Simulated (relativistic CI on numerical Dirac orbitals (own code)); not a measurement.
Computed by Dirac-Coulomb-Breit CI, separate exchange-only KLI orbitals for each configuration, model QED (radiative potential, 1s self-energy scaled to tabulated hydrogen-like ionisation energies), valence Slater integrals scaled by 0.85, P86 correlation estimate, and configurations built on the next ion tied to the tabulated ionisation energy (semi-empirical) (own radial code, finite nucleus).

CI space (outside the closed core [Xe] 4f14 5d10): 6s2 6p2, 6s2 6p 6d, 6s2 6p 7s, 6s2 6p 7p, 6s2 6p 7d, 6s2 6p 8s, 6s2 6p 6f, 6s2 6p 7f, 6s 6p3, 6s2 6d2, 6p4, 6s 6p2 6d, 6s2 5f2, 6s2 6p 5f, 6s2 6p 8p, 6s2 6f2, 6s 6p2 6f, 6s2 6p 5g, 6s2 6p 8d, 6s2 6p 8f, 6s2 5f 6d, 6p2 6d2, 6s 6p2 7s, 6s2 7s2. Levels of other configurations are missing.

Configurations that consist of the next ion and one excited electron were tied to the tabulated ionisation energy; Rydberg ones are usually within 1,000 to 3,000 cm⁻¹ and the lowest ones within about 6,000 (9,000 in d shells), while levels on excited terms of the next ion carry the error of that term, and the other configurations can be misplaced by 10,000 cm⁻¹ or more. Rates follow the energies as ν³ (E1, M1) or ν⁵ (E2), so rates, branching and lifetimes can be off by large factors. The fine structure of a lone outer electron comes out too small, for d and f at times inverted, and misplaced configurations move strength between like terms.

Outline of the computed level scheme of Po III. Lowest level of each configuration: 6s2 6p2 3P_0 at 0.0000 eV; 6s 6p3 5S°_2 at 11.5955 eV; 6s2 6p 7s 3P°_0 at 13.0146 eV; 6s2 6p 6d 3F°_2 at 13.3262 eV; 6s2 6p 7p 3D_1 at 15.5873 eV; 6s2 6p 5f 3G_3 at 18.4105 eV; 6s2 6p 8s 3P°_0 at 19.5768 eV; 6s2 6p 7d 3F°_2 at 19.9390 eV.

Some strong electric-dipole decays among the lowest 45 levels: 6s2 6p 6d 3P°_1 → 6s2 6p2 3P_1 (1.2e+10 s⁻¹); 6s2 6p 6d 3P°_0 → 6s2 6p2 3P_1 (9.9e+09 s⁻¹); 6s2 6p 6d 3D°_3 → 6s2 6p2 3P_2 (8.5e+09 s⁻¹); 6s2 6p 6d 1F°_3 → 6s2 6p2 1D_2 (7.4e+09 s⁻¹); 6s2 6p 6d 1P°_1 → 6s2 6p2 1D_2 (4.4e+09 s⁻¹); 6s2 6p 6d 3P°_2 → 6s2 6p2 3P_1 (3.1e+09 s⁻¹); 6s2 6p 8s 3P°_0 → 6s2 6p2 3P_1 (2.5e+09 s⁻¹); 6s2 6p 6d 3D°_2 → 6s2 6p2 3P_1 (1.9e+09 s⁻¹).

Rates of lines that live on the mixing of spin multiplicities can be off by large factors.

LS names give the leading component of a level, which can be under half, so a name can repeat, a term be missing and a line seem to break the LS rules.

Run time: the run behind this took 6.3 s of wall time on one thread (processor not recorded).
